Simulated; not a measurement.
Polarisability of the astatine ion At2+, [Hg] 6p3, at imaginary frequency. All-electron calculation, non-relativistic Kohn-Sham, LDA (Slater exchange, Perdew-Wang correlation), spin-polarised, spherical densities, point nucleus; open shells are filled with parallel spins first (spin-orbit coupling, left out, can overturn this in heavy ions); relativity is left out, which matters for an element this heavy. Program: a radial shooting solver on a logarithmic mesh with Libxc functionals. Response by self-consistent Sternheimer equations with the Hartree and adiabatic LDA kernel.

w (hartree),alpha1(iw) (bohr^3)
0.00266,17.97
0.0143,17.96
0.0360,17.89
0.0697,17.68
0.118,17.17
0.186,16.12
0.280,14.33
0.413,11.74
0.605,8.737
0.892,5.924
1.35,3.730
2.12,2.180
3.59,1.104
6.94,0.4209
17.5,0.1013

Static values: alpha1 = 17.97 bohr^3 (2.663 angstrom^3; uncoupled 31.66). C6 = 150.6, triple-dipole C9 = 1903 atomic units. One-pole (London) frequency 4 C6 / (3 alpha1^2) = 0.622 hartree, against 0.876 for minus the highest occupied eigenvalue. The dipole shielding factor is 0.977, as the force sum rule N/Z = 0.976 demands.

Cost: the calculation behind this needed 2.4 s of wall time on one thread (processor not recorded).
